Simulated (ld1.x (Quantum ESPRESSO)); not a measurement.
## rubidium (Rb) RRKJ: all-electron and pseudo phase curves

ld1.x (Quantum ESPRESSO) 7.5 input, shortened:

```
&input
   title='Rb', zed=37., rel=1, dft='PBE', iswitch=3,
   config='[Kr] 4d-2 5s1 5p0'
 /
 &inputp
   pseudotype=2, tm=.false., lloc=-2, rcloc=1.80,
   nlcc=.true., new_core_ps=.true., rcore=2.20
 /
3
4S  1  0   2.00   0.00  2.30  2.30  0.0
4P  2  1   6.00   0.00  2.20  2.20  0.0
4D  3  2  -2.00  -0.10  2.35  2.35  0.0
 &test
   configts(1)='4s2 4p6 5s1 5p0'
 /
```

Occupied shells without a wave of their own: 5s. They enter only through the test configuration that unscreens the potential, and ld1.x also counts them in the model core charge.

The phase is arctan(r·u′/u) with u = r·R(r), unwrapped; energies in Ry, scanned from -4 to 5 Ry. A pole is an energy at which the radial function vanishes at the test radius. The pseudo phase is shifted by a multiple of π to meet the all-electron one at the reference energy, and phase errors are pseudo minus all-electron; the curves can meet again beyond the range given. Levels narrower than the energy grid can be missing from the lists of poles.

| channel | radius (bohr) | reference energy (Ry) | poles, all-electron | poles, pseudo | unbroken range about the reference energy with phases within 0.05 rad | phase error 1 Ry above the reference energy (rad) |
| --- | --- | --- | --- | --- | --- | --- |
| s | 2.54 | -2.34 | -2.06 | -2.06, 4.05 | below 0.6 | -0.001 |
| p | 2.54 | -1.17 | -0.62 | -0.61 | below 1.3 | +0.006 |
| d | 2.54 | -0.10 | 1.73 | 1.74 | below 4.1 | +0.001 |

ld1.x takes every shell without a wave as core, so the model core holds the 5s electrons as well and exchange and correlation see them twice. This cancels in the reference configuration, but the file is broken for other ones, and its errors say nothing about a proper core correction.

Phases in the d channel:

```tsv
E (Ry)	all-electron	pseudo
-4.00	1.371	1.371
-3.76	1.365	1.365
-3.52	1.358	1.357
-3.28	1.349	1.349
-3.04	1.341	1.340
-2.80	1.330	1.330
-2.56	1.318	1.318
-2.32	1.305	1.305
-2.08	1.289	1.288
-1.84	1.269	1.269
-1.60	1.246	1.245
-1.36	1.216	1.215
-1.12	1.176	1.176
-0.88	1.122	1.122
-0.64	1.042	1.042
-0.40	0.914	0.914
-0.16	0.684	0.684
0.08	0.233	0.233
0.32	-0.452	-0.452
0.56	-0.963	-0.963
0.80	-1.227	-1.227
1.04	-1.372	-1.372
1.28	-1.463	-1.462
1.52	-1.527	-1.526
1.76	-1.576	-1.575
2.00	-1.617	-1.615
2.24	-1.653	-1.651
2.48	-1.688	-1.684
2.72	-1.722	-1.718
2.96	-1.760	-1.753
3.20	-1.803	-1.793
3.44	-1.855	-1.841
3.68	-1.922	-1.900
3.92	-2.016	-1.980
4.16	-2.159	-2.097
4.40	-2.400	-2.282
4.64	-2.818	-2.596
4.88	-3.393	-3.093
```

Timing: the calculation behind this took 2.2 s on one thread (processor not recorded).
